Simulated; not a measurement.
`C=[CH][GaH][F]` + `C[SeH]` → `C[Se][GaH][F]` + ethylene  (ligand exchange at a Ga–C bond)

Isolated molecules relaxed with PBE0-D4/def2-TZVP; ΔE leaves out vibrations. CCSD(T)/CBS is the MP2 limit (def2-TZVPP, def2-QZVPP) plus CCSD(T) − MP2 in def2-TZVPP, frozen cores. This one scheme is used for every species. Functionals use def2-TZVPP. For Ga, Se outer-core shells are correlated without core-valence functions, which leaves a few kJ/mol of doubt a bond. Scalar relativity is left out up to krypton. Each species was taken in one conformer, which may not be the lowest.

CCSD(T)/CBS gives -106.5 kJ/mol.

**Question.** Another level gave -107.5 kJ/mol. Which?
A. HF/def2-TZVPP
B. CCSD/def2-TZVPP
C. r2SCAN0-D4/def2-TZVPP
D. RPA@PBE/def2-TZVPP

**Answer.** A. HF/def2-TZVPP -107.5, r2SCAN0-D4 -111.6, CCSD/def2-TZVPP -102.9, RPA@PBE/def2-TZVPP -97.8 kJ/mol.

Largest T1 diagnostic among the species: 0.014.

Leaving LDA and LC-ωPBE aside and taking each functional with its dispersion term where it has one, the values, not all of them listed here, spread over 7.8 kJ/mol, from r2SCAN0-D4 to ωB97X-V.

CCSD(T)/CBS has its own doubt, a few kJ/mol and more with outer-core shells, so smaller differences from it don't rank the levels.

Wall times of runs on species here (6 to 8 atoms): LC-wPBE/def2-TZVPP single point (3 runs), 0.65 to 2.9 s each; PBE0-D4/def2-TZVP vibrational analysis (4 runs), 12 s to 2.2 min each. They ran on 2 to 4 threads of AMD EPYC 7R13 (where recorded). Some hosts were shared, and the program was a development build.
